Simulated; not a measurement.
Reactions of CH$_{7}$BClNSi (`BN(C)[SiH2]Cl`).

Calculated with an electronic-structure code (gas phase, PBE0-D4/def2-TZVP geometries, no zero-point term in ΔE). CBS: MP2 limit from def2 TZ/QZ plus the TZ coupled-cluster correction, frozen cores. This one scheme is used for every species. Functionals use def2-TZVPP. Open shells (•) are unrestricted, without spin–orbit coupling. def2 core potentials past Kr. For Ge, I, Se outer-core shells are correlated without core-valence functions, which leaves a few kJ/mol of doubt a bond. Scalar relativity is left out up to krypton. Each species was taken in one conformer, which may not be the lowest.

| reaction | CCSD(T)/CBS(def2) (eV) |
| --- | --- |
| `BN(C)[SiH2]Cl` + `[F][Al]([Cl])[SeH]` → `C[Se][Al]([F])[Cl]` + `BN[SiH2]Cl` | -0.23 |
| `BN(C)[SiH2]Cl` + `O[SiH2][GeH3]` → `BO[SiH2][GeH3]` + `CN[SiH2]Cl` | -0.01 |
| `BN(C)[SiH2]Cl` → `[BH2]`• + `C[N][SiH2]Cl`• | 6.41 |
| `BN(C)[SiH2]Cl` + `[NH2][GeH2][CH2][SiH3]` → `B[CH2][GeH2][NH2]` + `CN([SiH3])[SiH2]Cl` | 0.72 |
| `BN(C)[SiH2]Cl` + `S[S][GeH3]` → `SS[SiH2]Cl` + `B[N](C)[GeH3]` | ? |
| `BN(C)[SiH2]Cl` + `OB[SiH2][SiH2]F` → `B[SiH2]BO` + `CN([SiH2]F)[SiH2]Cl` | 0.88 |
| `BN(C)[SiH2]Cl` + HI → `Cl[SiH2]I` + `BNC` | -0.36 |
| `BN(C)[SiH2]Cl` + `OBF` → `BOBF` + `CN[SiH2]Cl` | 0.26 |
| `BN(C)[SiH2]Cl` + `NC1CO1` → `BN(C)[SiH2]N` + `ClC1CO1` | ? |
| `BN(C)[SiH2]Cl` → `BNC` + `[SiH]Cl` | ? |

(1) Fill in the missing values. (Best estimate.)

Largest T1 diagnostic: 0.016, for `B[SiH2]BO`.

Answers

(1) The calculation gave: `BN(C)[SiH2]Cl` + `S[S][GeH3]` → `SS[SiH2]Cl` + `B[N](C)[GeH3]`: +0.34 eV; `BN(C)[SiH2]Cl` + `NC1CO1` → `BN(C)[SiH2]N` + `ClC1CO1`: +0.67 eV; `BN(C)[SiH2]Cl` → `BNC` + `[SiH]Cl`: +2.55 eV.

Wall times of runs on species here (2 to 14 atoms): PBE0-D4/def2-TZVPP single point (27 runs), 0.35 to 11 s each on 2 to 4 threads, plus one NVIDIA H100 GPU for one of the runs; PBE0-D4/def2-TZVP vibrational analysis (21 runs), 1.7 s to 3.4 min each on 2 to 4 threads, plus one NVIDIA H100 GPU for one of the runs. They ran on various AMD EPYC, Arm Neoverse and Intel Xeon processors (where recorded). Some hosts and some GPUs were shared with other jobs. The program was a development build.
